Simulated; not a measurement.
Consider the ligand exchange at the Si–O bond: `[NH2][GeH2][O][SiH](N)F` + `CBO` → `CBO[SiH](N)F` + `[NH2][GeH2][OH]`.

Gas-phase electronic energies from the program, PBE0-D4/def2-TZVP geometries. CBS: MP2 limit from def2 TZ/QZ plus the TZ coupled-cluster correction, frozen cores. Functionals use def2-TZVPP. For Ge outer-core shells are correlated without core-valence functions, which leaves a few kJ/mol of doubt a bond. Scalar relativity is left out up to krypton. Each species was taken in one conformer, which may not be the lowest.

`[NH2][GeH2][O][SiH](N)F`:

```xyz
13

N    -1.758    0.080    1.207
Ge   -1.574   -0.620   -0.462
O     0.127   -1.061   -0.851
Si    1.491   -0.406   -0.293
N     1.343    1.298   -0.251
F     1.779   -0.809    1.227
H    -1.206    0.915    1.356
H    -1.577   -0.569    1.960
H    -1.984    0.438   -1.493
H    -2.352   -1.935   -0.553
H     2.609   -0.963   -1.080
H     1.135    1.800   -1.100
H     1.969    1.832    0.333
```

`CBO`:

Z-matrix (Å, degrees):
```
C
B 1 1.559
H 1 1.096 2 110.2
H 1 1.092 2 113.4 3 122.1
H 1 1.096 2 110.2 3 -115.8
O 2 1.357 1 119.4 3 -122.1
H 2 1.207 1 121.8 3 57.8
H 6 0.960 2 113.1 1 180.0
```

`CBO[SiH](N)F`:

Z-matrix (Å, degrees):
```
C
B 1 1.558
H 1 1.091 2 113.8
H 1 1.096 2 110.0 3 122.5
H 1 1.096 2 109.8 3 -122.2
O 2 1.358 1 120.6 3 0.3
H 2 1.207 1 121.1 3 -179.5
Si 6 1.638 2 132.5 1 177.4
N 8 1.688 6 106.4 2 143.0
F 8 1.596 6 105.9 2 -95.2
H 8 1.474 6 113.6 2 20.5
H 9 1.007 8 121.2 6 34.5
H 9 1.006 8 121.7 6 -172.3
```

`[NH2][GeH2][OH]`:

```xyz
8

N     1.251    0.192   -0.596
Ge   -0.449   -0.200   -0.084
O    -0.867    1.059    1.103
H     1.991   -0.058    0.041
H     1.498   -0.071   -1.538
H    -0.636   -1.560    0.633
H    -1.330   -0.094   -1.341
H    -1.459    0.732    1.783
```

```csv
level,ΔE (kJ/mol)
ωB97X-V,37.9
HF/def2-QZVPP,27.9
```

Task: What does CCSD(T)/CBS give? (Best estimate.)

Result: Computed: +36.2 kJ/mol. The listed levels differ from it by 1.7, -8.3 kJ/mol.

Largest T1 diagnostic among the species: 0.012.

In def2-TZVPP, CCSD(T) changes the Hartree–Fock value by +10.1 kJ/mol (the triples alone add +1.8 kJ/mol) and MP2 changes it by +10.2 kJ/mol. The D4 term adds +6.6 kJ/mol with B3LYP and +3.8 kJ/mol with PBE0; it sums over pairs of atoms, weighted by their polarisabilities, and B3LYP, whose exchange is more repulsive, gets the larger term.

B3LYP here is the variant with VWN-RPA as its local correlation; programs differ in this.

CCSD(T)/CBS has its own doubt, a few kJ/mol and more with outer-core shells, so smaller differences from it don't rank the levels.

Wall-clock times of runs on species here (8 to 13 atoms): PBE0-D4/def2-TZVPP single point (4 runs), 1.2 to 5.5 s each on 2 threads, plus one NVIDIA H100 GPU for 2 of the runs; wB97X-V/def2-TZVPP single point (4 runs), 2.2 to 11 s each on 2 threads, plus one NVIDIA H100 GPU for 2 of the runs; MP2/def2-QZVPP single point (4 runs), 3.9 to 17 s each on 2 threads, plus one NVIDIA H100 GPU for 2 of the runs; CCSD(T)/def2-TZVPP single point (4 runs), 4.2 to 65 s each on 2 threads, plus one NVIDIA H100 GPU for 2 of the runs; PBE0-D4/def2-TZVP relaxation (4 runs), 9.5 to 57 s each on 2 threads, plus one NVIDIA H100 GPU for 2 of the runs; PBE0-D4/def2-TZVP vibrational analysis (2 runs), 39 to 89 s each on 2 threads. They ran on AMD EPYC 7R13 or Arm Neoverse V1 (where recorded). Some hosts and some GPUs were shared, and the program was a development build.
